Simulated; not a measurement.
Born–Oppenheimer molecular dynamics of C₅H₉NS (16 atoms, charge 0, multiplicity 1). It starts from a relaxed structure.

Level of theory: RKS LDA/STO-3G.

```
ensemble                      : NVE (velocity Verlet)
time step                     : 0.25 fs
steps asked                   : 300
starting velocities drawn for : 1000 K
masses                        : H 2.014 u
seed                          : 589899
```

Frames 5 fs apart, positions in Å, forces in eV/Å.

Velocities at 2.5 fs (Å/ps):

```
C -7.04 3.17 -4.43
C -5.44 -1.64 6.77
N 4.12 -1.87 -2.20
C -0.17 4.63 -4.30
C 1.72 -1.74 4.64
S 5.37 -5.20 6.16
C -1.05 10.27 -3.00
H 1.06 0.89 17.00
H -4.06 -6.72 26.86
H -13.82 7.71 -13.70
H -6.60 -7.63 -8.43
H 9.31 -11.26 -17.57
H -16.14 15.55 -20.71
H 13.95 7.66 -25.76
H 18.36 15.44 -28.04
H -44.65 -13.47 -10.62
```

```xyz
16
Properties=species:S:1:pos:R:3:forces:R:3 time_fs=2.5 energy_less_start_eV=0.621 T=658
C -2.549 1.575 0.633 2.70 -2.36 -0.48
C -1.646 0.753 0.475 -0.51 0.61 -0.02
N -0.582 -0.105 0.185 -0.85 0.77 0.24
C -0.911 -1.459 -0.290 -1.60 -0.19 -0.62
C 0.605 -0.044 1.114 0.66 3.94 -4.04
S 2.084 -0.701 0.275 -0.46 1.33 -0.93
C 2.017 0.523 -1.122 1.74 -1.07 1.48
H -3.301 2.265 0.847 -1.38 1.19 0.32
H 0.054 -1.938 -0.440 0.77 -0.35 -0.54
H -1.465 -2.061 0.451 -0.16 -0.08 0.38
H -1.567 -1.436 -1.219 1.02 0.14 0.75
H 0.483 -0.641 1.933 -0.72 -2.10 3.82
H 0.667 1.093 1.327 0.17 -1.82 0.25
H 2.477 1.498 -0.901 0.11 -0.11 0.10
H 1.044 0.664 -1.480 -2.84 0.49 0.03
H 2.470 0.062 -1.978 1.32 -0.39 -0.73
16
Properties=species:S:1:pos:R:3:forces:R:3 time_fs=7.5 energy_less_start_eV=1.117 T=383
C -2.564 1.574 0.609 -0.80 0.96 0.81
C -1.673 0.747 0.507 1.56 -0.94 -0.66
N -0.572 -0.105 0.176 -1.81 1.36 0.23
C -0.926 -1.443 -0.315 0.34 -1.63 1.35
C 0.617 -0.024 1.105 -0.57 -2.58 0.41
S 2.108 -0.720 0.301 -1.01 2.85 -1.88
C 2.024 0.558 -1.129 -1.07 -2.24 -1.88
H -3.345 2.308 0.940 0.99 -1.11 -0.62
H 0.065 -1.984 -0.346 -0.59 0.41 -0.75
H -1.542 -2.024 0.409 0.04 0.16 0.28
H -1.534 -1.459 -1.227 0.46 0.39 -0.69
H 0.492 -0.768 2.017 -0.08 2.12 -1.10
H 0.608 1.065 1.256 0.69 0.19 1.11
H 2.558 1.524 -1.021 0.16 -0.52 0.27
H 0.992 0.771 -1.582 0.51 -0.04 2.13
H 2.337 -0.017 -2.051 1.20 0.62 0.98
16
Properties=species:S:1:pos:R:3:forces:R:3 time_fs=12.5 energy_less_start_eV=0.754 T=584
C -2.580 1.577 0.597 1.75 -1.37 0.31
C -1.678 0.731 0.527 -0.41 0.93 -0.45
N -0.591 -0.085 0.171 -0.70 -0.10 0.05
C -0.939 -1.453 -0.316 -0.02 -0.30 0.89
C 0.620 -0.039 1.091 -0.70 -1.67 1.04
S 2.125 -0.718 0.313 -1.20 2.92 -2.12
C 2.018 0.552 -1.163 -0.56 -1.00 -0.24
H -3.321 2.265 0.978 -0.24 -0.02 -0.14
H 0.031 -1.996 -0.336 -0.09 0.08 -0.34
H -1.617 -1.972 0.398 0.10 -0.02 -0.07
H -1.440 -1.441 -1.298 0.18 0.20 -0.21
H 0.482 -0.714 2.046 -0.04 1.52 -1.40
H 0.625 1.041 1.307 0.64 0.20 0.67
H 2.650 1.485 -1.107 -0.32 -0.92 0.50
H 0.953 0.873 -1.469 1.25 -0.69 1.38
H 2.345 -0.041 -2.042 0.36 0.24 0.15
16
Properties=species:S:1:pos:R:3:forces:R:3 time_fs=17.5 energy_less_start_eV=0.873 T=519
C -2.569 1.561 0.592 0.03 0.15 0.52
C -1.685 0.727 0.538 0.65 -0.18 -0.50
N -0.620 -0.065 0.168 1.02 -1.30 0.18
C -0.954 -1.468 -0.303 -0.67 1.50 -1.48
C 0.613 -0.075 1.086 0.40 4.48 -2.45
S 2.133 -0.695 0.309 -1.01 1.82 -1.77
C 2.008 0.523 -1.197 2.28 -1.50 2.82
H -3.319 2.213 0.997 -0.48 0.23 -0.07
H -0.006 -2.003 -0.363 0.68 -0.41 0.37
H -1.684 -1.926 0.383 -0.10 -0.43 -0.15
H -1.328 -1.401 -1.381 -0.06 -0.14 1.40
H 0.453 -0.536 1.991 -0.73 -2.59 3.15
H 0.711 1.030 1.425 0.00 -1.33 -0.90
H 2.715 1.356 -1.134 0.17 0.38 0.69
H 1.012 0.912 -1.204 -1.51 -0.05 -0.56
H 2.395 -0.045 -2.025 -0.66 -0.63 -1.24
16
Properties=species:S:1:pos:R:3:forces:R:3 time_fs=22.5 energy_less_start_eV=1.074 T=407
C -2.558 1.548 0.597 -1.72 1.48 1.00
C -1.680 0.720 0.539 0.65 -0.25 -0.44
N -0.634 -0.066 0.167 1.84 -1.11 0.22
C -0.975 -1.460 -0.310 1.72 0.05 0.96
C 0.607 -0.051 1.060 -1.00 -2.00 2.99
S 2.134 -0.658 0.293 -0.46 -0.27 -0.62
C 2.030 0.468 -1.184 0.03 -0.25 1.24
H -3.363 2.180 1.003 0.47 -0.45 -0.48
H 0.007 -2.039 -0.350 -0.90 0.54 0.67
H -1.754 -1.923 0.345 0.34 -0.10 -0.53
H -1.234 -1.373 -1.350 -1.18 -0.03 -1.16
H 0.374 -0.563 2.130 0.72 0.07 -2.78
H 0.803 0.921 1.459 -0.24 2.25 -0.36
H 2.793 1.257 -1.085 -0.10 0.34 0.21
H 0.980 0.917 -1.000 1.36 -0.86 -1.70
H 2.366 -0.098 -2.113 -1.53 0.58 0.78
16
Properties=species:S:1:pos:R:3:forces:R:3 time_fs=27.5 energy_less_start_eV=0.619 T=658
C -2.568 1.554 0.619 2.10 -1.93 -0.15
C -1.667 0.713 0.531 -1.65 1.88 -0.17
N -0.618 -0.085 0.170 0.94 0.12 0.42
C -0.971 -1.447 -0.310 -0.34 0.31 -1.19
C 0.587 -0.047 1.081 0.71 0.62 0.86
S 2.131 -0.624 0.273 -0.10 -2.61 1.64
C 2.058 0.409 -1.146 0.43 1.63 -0.22
H -3.388 2.122 0.970 -0.92 0.69 0.29
H -0.052 -2.034 -0.266 0.56 -0.39 0.14
H -1.792 -1.933 0.255 0.09 0.08 0.08
H -1.253 -1.353 -1.392 -0.11 -0.22 0.60
H 0.361 -0.613 2.026 0.52 -0.20 -0.51
H 0.856 0.995 1.433 -1.19 -0.35 -0.57
H 2.854 1.192 -1.016 -0.71 -0.27 -0.68
H 1.057 0.845 -0.982 -0.08 0.43 -1.20
H 2.177 -0.100 -2.134 -0.26 0.21 0.66
16
Properties=species:S:1:pos:R:3:forces:R:3 time_fs=32.5 energy_less_start_eV=1.027 T=433
C -2.557 1.538 0.643 -2.62 1.64 0.82
C -1.673 0.732 0.518 2.33 -1.52 -0.78
N -0.589 -0.100 0.180 -1.29 1.70 0.31
C -0.969 -1.431 -0.326 -0.08 -0.71 -0.51
C 0.580 -0.030 1.110 1.29 1.32 -2.53
S 2.127 -0.609 0.264 -0.17 -3.41 3.32
C 2.091 0.378 -1.112 -1.58 1.42 -1.92
H -3.466 2.108 0.949 1.21 -0.57 -0.45
H -0.069 -2.059 -0.165 0.04 -0.03 -0.61
H -1.818 -1.934 0.172 -0.08 0.28 0.60
H -1.292 -1.356 -1.396 0.64 -0.10 0.29
H 0.400 -0.720 1.900 0.11 -0.69 2.08
H 0.782 1.058 1.358 -0.89 -1.01 0.41
H 2.858 1.119 -1.022 0.85 1.03 -0.93
H 1.117 0.827 -1.094 -1.10 1.41 0.42
H 1.960 -0.084 -2.089 1.34 -0.77 -0.50
16
Properties=species:S:1:pos:R:3:forces:R:3 time_fs=37.5 energy_less_start_eV=1.087 T=400
C -2.574 1.536 0.678 2.65 -2.40 -0.67
C -1.651 0.736 0.493 -1.24 1.50 0.22
N -0.578 -0.092 0.195 -1.32 0.28 -0.61
C -0.967 -1.427 -0.349 0.56 -0.98 1.82
C 0.596 -0.004 1.099 -0.09 -4.41 0.67
S 2.122 -0.618 0.279 -0.24 -1.66 2.32
C 2.095 0.380 -1.116 -2.75 2.99 -2.84
H -3.460 2.063 0.894 -1.02 0.84 0.32
H -0.078 -2.089 -0.134 -0.50 0.44 -0.83
H -1.847 -1.901 0.153 0.27 0.44 0.36
H -1.267 -1.368 -1.386 0.37 0.12 -1.20
H 0.458 -0.853 1.959 0.38 2.86 -1.31
H 0.612 1.048 1.333 0.30 1.06 1.22
H 2.924 1.129 -1.134 -0.39 -0.53 -0.59
H 1.089 0.947 -1.166 1.49 -0.23 0.94
H 1.888 -0.142 -2.079 1.54 -0.31 0.20
16
Properties=species:S:1:pos:R:3:forces:R:3 time_fs=42.5 energy_less_start_eV=0.575 T=683
C -2.563 1.505 0.705 -1.83 0.87 0.08
C -1.640 0.758 0.470 0.64 -0.36 0.13
N -0.588 -0.078 0.200 -0.12 -1.36 -0.78
C -0.961 -1.437 -0.347 -1.13 1.44 -1.13
C 0.611 -0.040 1.096 -0.72 3.11 -0.83
S 2.116 -0.638 0.310 0.09 0.87 -0.48
C 2.054 0.432 -1.171 1.67 -0.54 -0.52
H -3.503 2.074 0.857 1.18 -0.44 -0.08
H -0.118 -2.089 -0.187 1.04 -0.67 0.10
H -1.852 -1.825 0.176 -0.08 -0.17 0.03
H -1.193 -1.372 -1.463 0.29 -0.05 1.24
H 0.548 -0.716 1.922 -0.66 -0.77 1.75
H 0.479 1.085 1.426 1.27 -2.04 -0.10
H 2.959 1.096 -1.310 -0.70 -0.73 0.35
H 1.182 1.064 -1.141 -0.95 0.41 0.11
H 1.983 -0.236 -2.057 0.01 0.43 0.13
16
Properties=species:S:1:pos:R:3:forces:R:3 time_fs=47.5 energy_less_start_eV=1.030 T=431
C -2.573 1.480 0.731 0.13 -0.27 -0.32
C -1.623 0.778 0.450 -0.05 -0.22 0.30
N -0.600 -0.085 0.192 0.99 -0.89 -0.13
C -0.967 -1.428 -0.357 1.08 -0.26 0.60
C 0.612 -0.035 1.083 -0.84 -0.54 1.08
S 2.110 -0.653 0.338 0.17 2.14 -1.97
C 2.033 0.477 -1.236 0.42 -2.22 2.03
H -3.459 2.064 0.822 -0.41 0.54 0.18
H -0.084 -2.131 -0.238 -0.72 0.76 0.44
H -1.862 -1.764 0.201 -0.01 -0.51 -0.48
H -1.096 -1.376 -1.443 -0.73 0.17 -0.45
H 0.572 -0.621 2.036 -0.69 -0.70 -0.39
H 0.484 0.954 1.517 1.00 1.48 -0.31
H 2.944 1.000 -1.452 1.31 1.02 0.71
H 1.206 1.206 -1.099 -0.12 -0.86 -0.71
H 2.078 -0.287 -2.026 -1.54 0.35 -0.58
16
Properties=species:S:1:pos:R:3:forces:R:3 time_fs=52.5 energy_less_start_eV=1.158 T=361
C -2.585 1.453 0.752 0.36 -0.19 -0.46
C -1.606 0.793 0.436 -0.57 -0.28 0.31
N -0.597 -0.105 0.183 0.91 1.03 0.75
C -0.958 -1.420 -0.360 -0.04 -0.36 -0.03
C 0.597 -0.033 1.086 -0.35 -1.40 3.32
S 2.104 -0.653 0.353 0.13 2.04 -2.33
C 2.029 0.483 -1.266 1.61 -0.92 1.97
H -3.442 2.107 0.803 0.04 0.15 0.12
H -0.102 -2.109 -0.237 0.07 0.05 0.57
H -1.872 -1.761 0.173 0.15 -0.46 -0.51
H -1.074 -1.363 -1.454 -0.69 0.12 -0.24
H 0.516 -0.622 2.134 -0.31 0.24 -2.52
H 0.606 0.957 1.571 0.23 1.01 -1.01
H 3.021 0.985 -1.506 -0.94 -0.16 1.04
H 1.206 1.259 -1.134 0.70 -1.40 -0.66
H 2.009 -0.293 -2.054 -1.30 0.53 -0.32
16
Properties=species:S:1:pos:R:3:forces:R:3 time_fs=57.5 energy_less_start_eV=0.788 T=565
C -2.591 1.423 0.763 -0.96 1.19 -0.27
C -1.597 0.800 0.427 0.12 -0.92 0.14
N -0.579 -0.110 0.185 -0.15 1.77 0.72
C -0.950 -1.417 -0.366 -0.62 0.19 -1.36
C 0.577 -0.050 1.141 1.26 3.73 -1.93
S 2.100 -0.637 0.350 0.15 1.21 -2.01
C 2.054 0.463 -1.258 0.49 -2.88 0.86
H -3.424 2.166 0.800 1.03 -0.87 0.05
H -0.110 -2.082 -0.175 0.62 -0.50 0.01
H -1.871 -1.812 0.092 -0.18 -0.19 0.19
H -1.125 -1.338 -1.486 0.20 -0.11 0.98
H 0.419 -0.626 2.004 -0.42 -1.74 2.24
H 0.746 1.063 1.518 -0.91 -2.10 -1.02
H 3.025 0.966 -1.448 -0.23 -0.29 0.22
H 1.257 1.180 -1.234 -0.92 0.90 0.53
H 1.800 -0.235 -2.111 0.53 0.62 0.67
```

Of the whole run (75 fs, mean temperature of the second half 485 K): The conserved energy stayed within 0.12 meV per atom of its start (net change 0.056 meV per atom), so the integration is sound. The temperature averaged 0.48 of the 1000 K drawn at the start: a run that starts near a minimum puts about half its kinetic energy into the potential. A run of 0.075 ps of so small a system gives no equilibrium averages. Limits of this set-up: minimal basis.

The run took 17 min on 1 CPU thread of a shared host.
